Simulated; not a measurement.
Results of a calculation; reference values are marked as such.
Rf XI, configuration [Rn] 5f8.

Level of theory: non-relativistic Kohn-Sham, PBE, spin-polarised, spherical densities, point nucleus; open shells are filled with parallel spins first (spin-orbit coupling, left out, can overturn this in heavy ions); relativity is left out, which matters for an element this heavy (a radial shooting solver on a logarithmic mesh with Libxc functionals).

Energy parts (hartree):
| part | energy |
|---|---|
| total | -34310.1679 |
| kinetic | 34304.4610 |
| electron-nucleus | -80780.1525 |
| Hartree | 12690.8463 |
| exchange-correlation | -525.3228 |

Orbitals (lengths in bohr, moments of r in powers of bohr; <r^-3> diverges for s and p1/2; r(max) is where P^2 peaks; r(90%) holds 90 % of the orbital's charge):
| orbital | occ. | eigenvalue (hartree) | <r^-3> | r(90%) | <r> | r(max) |
|---|---|---|---|---|---|---|
| 1s up | 1 | -4769.059 | - | 0.0258 | 0.01453 | 0.009651 |
| 1s down | 1 | -4769.059 | - | 0.0258 | 0.01453 | 0.009651 |
| 2s up | 1 | -853.5995 | - | 0.0926 | 0.06053 | 0.05204 |
| 2s down | 1 | -853.5932 | - | 0.0926 | 0.06053 | 0.05204 |
| 2p up | 3 | -829.4711 | 41260 | 0.0821 | 0.05096 | 0.04021 |
| 2p down | 3 | -829.4674 | 41260 | 0.0821 | 0.05096 | 0.04021 |
| 3s up | 1 | -229.0239 | - | 0.217 | 0.1493 | 0.1396 |
| 3s down | 1 | -228.9550 | - | 0.217 | 0.1493 | 0.1396 |
| 3p up | 3 | -216.8995 | 9592 | 0.209 | 0.1411 | 0.1304 |
| 3p down | 3 | -216.8357 | 9594 | 0.209 | 0.1411 | 0.1304 |
| 3d up | 5 | -194.2375 | 1769 | 0.187 | 0.1217 | 0.1011 |
| 3d down | 5 | -194.1898 | 1770 | 0.187 | 0.1216 | 0.1011 |
| 4s up | 1 | -66.48502 | - | 0.442 | 0.3115 | 0.2995 |
| 4s down | 1 | -66.45851 | - | 0.442 | 0.3114 | 0.2995 |
| 4p up | 3 | -60.64257 | 2635 | 0.443 | 0.3090 | 0.2951 |
| 4p down | 3 | -60.61453 | 2635 | 0.443 | 0.3089 | 0.2952 |
| 4d up | 5 | -49.68706 | 454.3 | 0.442 | 0.3012 | 0.2812 |
| 4d down | 5 | -49.65409 | 454.3 | 0.442 | 0.3011 | 0.2812 |
| 4f up | 7 | -34.33617 | 125.2 | 0.427 | 0.2809 | 0.2328 |
| 4f down | 7 | -34.28436 | 125.2 | 0.427 | 0.2808 | 0.2329 |
| 5s up | 1 | -20.02317 | - | 0.863 | 0.6160 | 0.5941 |
| 5s down | 1 | -19.83015 | - | 0.862 | 0.6154 | 0.5933 |
| 5p up | 3 | -17.55081 | 716.4 | 0.893 | 0.6330 | 0.6055 |
| 5p down | 3 | -17.35549 | 719.1 | 0.893 | 0.6324 | 0.6046 |
| 5d up | 5 | -13.09621 | 109.7 | 0.967 | 0.6741 | 0.6308 |
| 5d down | 5 | -12.89861 | 109.9 | 0.968 | 0.6740 | 0.6298 |
| 5f up | 7 | -7.51724 | 22.35 | 1.16 | 0.7808 | 0.6879 |
| 5f down | 1 | -7.32817 | 22.22 | 1.17 | 0.7851 | 0.6872 |
| 6s up | 1 | -7.22333 | - | 1.70 | 1.221 | 1.173 |
| 6s down | 1 | -7.13776 | - | 1.71 | 1.231 | 1.180 |
| 6p up | 3 | -6.33527 | 173.8 | 1.81 | 1.295 | 1.235 |
| 6p down | 3 | -6.26362 | 168.4 | 1.82 | 1.306 | 1.244 |

The highest occupied level is 6p down at -170.44 eV. The spin density at the nucleus is -0.519 e/bohr^3 (1s 0.005, 2s -0.904, 3s -1.516, 4s -0.791, 5s -3.124, 6s 5.811). Summed over all electrons, <r^2> = 32.41 bohr^2, which gives a Langevin (diamagnetic) susceptibility term of -25.7 x 10^-6 cm^3/mol. The electron density at the nucleus is 8.154e+05 e/bohr^3. Virial ratio -V/T = 2.00017. The density falls to 0.001 e/bohr^3 at r = 2.64 bohr. For comparison, the ionisation energy in NIST's Atomic Spectra Database is 193 eV (theoretical). In exact Kohn-Sham theory the highest level is minus the ionisation energy, but local and semilocal functionals leave it too shallow, through self-interaction and a potential that decays too fast; potentials with the right tail come closer.

Timing: the run behind this took 0.24 s (wall time) on one thread (processor not recorded).
